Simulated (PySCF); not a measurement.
## How the electrostatic solvation energy scales with the dielectric constant

System: H3F2GaS, singlet, at the geometry of the source list. Level: M062X/6-31G (PySCF). Sums are taken with unrounded values, so a last digit can differ.

IEF-PCM at a fixed geometry gives E(solvent) - E(gas) = -14.92 kcal/mol in dimethylsulfoxide (ε = 46.826). Other solvents: acetonitrile (ε = 35.688), tetrahydrofuran (ε = 7.4257), chloroform (ε = 4.7113).

### Question
Estimate the other solvents by scaling with f(ε) = (ε - 1)/(2ε + 1) (Onsager, for a dipole).

### Answer
f = 0.4842 for dimethylsulfoxide; each estimate is -14.92 × f(ε)/0.4842.
| solvent | f(ε) | estimate (kcal/mol) | IEF-PCM run (kcal/mol) |
|---|---|---|---|
| acetonitrile | 0.4793 | -14.77 | -14.77 |
| tetrahydrofuran | 0.4054 | -12.49 | -12.48 |
| chloroform | 0.3561 | -10.97 | -10.96 |
The scaling leaves out higher multipoles, the cavity's shape and the solute's polarisation. Cavity and dispersion terms are in neither column.
